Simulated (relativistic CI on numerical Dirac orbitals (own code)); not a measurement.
**Radial parameters of Mc56+**

Method of calculation: Dirac-Coulomb-Breit CI, KLI orbitals optimised for each configuration, a model potential for QED, unscaled Slater integrals (own radial code, finite nucleus).

Slater integrals F^k, G^k are unscaled and averaged over j, outside the closed core [Ar] 3d10; ζ comes from projecting the Hamiltonian with its Breit term on Σ l·s of the shell.

- 4s2.4p6.4d10.4f13: ζ(4f) = 101600 cm⁻¹; <r>(4f) = 0.2299, <r^2>(4f) = 0.06017 (bohr units).
- 4s2.4p6.4d9.4f14: ζ(4d) = 477840 cm⁻¹; <r>(4d) = 0.2466, <r^2>(4d) = 0.06982 (bohr units).
- 4s2.4p6.4d10.4f12.5s: F^2(4f,4f) = 463220, F^4(4f,4f) = 303400, F^6(4f,4f) = 222360, ζ(4f) = 102740, G^3(4f,5s) = 70308 cm⁻¹; <r>(4f) = 0.2289, <r^2>(4f) = 0.05966, <r>(5s) = 0.3911, <r^2>(5s) = 0.1712 (bohr units).

Averages of the first 10 configurations, taken without configuration mixing, which lowers the lowest level and can move excited configurations by several eV; other configurations of the list can lie among them:

```tsv
Configuration	Parity	States	Average energy above the lowest level (eV)
4s2.4p6.4d10.4f13	odd	14	19.1
4s2.4p6.4d9.4f14	even	10	614.3
4s2.4p6.4d10.4f12.5s	even	182	497.6
4s2.4p6.4d10.4f11.5s2	odd	364	993.8
4s2.4p5.4d10.4f14	odd	6	1407.3
4s2.4p6.4d10.4f12.5p	odd	546	850.8
4s2.4p6.4d10.4f11.5s.5p	even	4368	1342.5
4s2.4p6.4d9.4f13.5s	odd	280	1088.2
4s2.4p6.4d9.4f12.5s2	even	910	1579.8
4s2.4p6.4d10.4f12.5d	even	910	1183.0
```

Timing: the run behind this needed 2.1 s (wall time) on one thread (processor not recorded).
